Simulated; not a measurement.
Reactions of `CCCC(C)(C)CC`.

Gas-phase electronic energies from the program, PBE0-D4/def2-TZVP geometries. CCSD(T)/CBS is the MP2 limit (def2-TZVPP, def2-QZVPP) plus CCSD(T) − MP2 in def2-TZVPP, frozen cores. This one scheme is used for every species. DFT in def2-TZVPP. Elements past krypton have def2 core potentials. For Br, Ge, Te outer-core shells are correlated without core-valence functions, which leaves a few kJ/mol of doubt a bond. Scalar relativity is left out up to krypton. One conformer a species, not always the lowest.

```csv
reaction,PBE0-D4 (eV),CCSD(T)/CBS(def2) (eV)
`CCCC(C)(C)CC` + `BO` → `BOCCC` + `CCC(C)C`,0.36,0.44
`CCCC(C)(C)CC` + HBr → `CCBr` + `CCCC(C)C`,0.09,0.15
`CCCC(C)(C)CC` + `CC(C)(C)C` → `CCCCC(C)(C)C` + `CCC(C)C`,0.05,0.09
`CCCC(C)(C)CC` → `CCCC(C)CCC`,0.04,0.08
`CCCC(C)(C)CC` + `N[SiH2]F` → `CN[SiH2]F` + `CCCC(C)(C)C`,0.35,0.39
`CCCC(C)(C)CC` + `C[O][GeH]([NH2])[Cl]` → `C[NH][GeH]([Cl])[O]C` + `CCC(C)(C)CC`,0.38,0.40
`CCCC(C)(C)CC` + `[SiH3][TeH]` → `CC[Te][SiH3]` + `CCC(C)(C)C`,-0.05,-0.10
`CCCC(C)(C)CC` + `C=C(O)S` → `C=C(S)OC` + `CCCC(C)(C)C`,0.38,0.40
`CCCC(C)(C)CC` + `O[SiH3]` → `CCO[SiH3]` + `CCC(C)(C)C`,0.36,0.41
`CCCC(C)(C)CC` + `CC(=N)O` → `COC(C)=N` + `CCCC(C)CC`,0.50,0.54
```

Largest T1 diagnostic: 0.014, for `BO`.

Wall-clock times of runs on species here: PBE0-D4/def2-TZVP vibrational analysis (11 runs), 3.5 s to 5.2 min each. They ran on 2 to 4 threads of AMD EPYC 7R13 or Arm Neoverse V1 (where recorded). Some shared hosts; development build.
